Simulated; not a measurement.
Species: difluoro(dimethyl)silane, C2H6F2Si (charge 0, singlet). 
Coordinates optimised at B3LYP-D3(BJ)/def2-TZVP:
SMILES: F[Si](C)(F)C
```xyz
11

Si     0.0009     0.0310    -0.0062
F      0.0726     1.2283     1.0557
F     -0.0176     0.7265    -1.4492
C     -1.5897    -0.8810     0.2337
C      1.5371    -0.9873     0.1424
H     -2.4411    -0.2061     0.1292
H     -1.6335    -1.3313     1.2275
H     -1.6958    -1.6782    -0.5048
H      1.6080    -1.4415     1.1328
H      1.5457    -1.7885    -0.5995
H      2.4249    -0.3716    -0.0129
```

Basis-set convergence of Hartree-Fock and MP2 correlation energies (hartree) with the program. Valence correlation only, unless marked. No spin-orbit coupling. Non-relativistic.

```
basis        functions       E(HF)  E(corr, MP2)
-----------  ---------  ----------  ------------
cc-pV(D+d)Z        109  -567.21739      -0.75840
cc-pV(T+d)Z        243  -567.34120      -0.97741
cc-pV(Q+d)Z        464  -567.36945      -1.05693
```

Extrapolating the two largest sets (X = 3 and 4) as X^-3: E(corr) = (64·(-1.05693) - 27·(-0.97741))/37 = -1.1150 Eh, an estimate of the basis-set limit. The largest set recovers 94.8 % of it, the smallest 68.0 %.
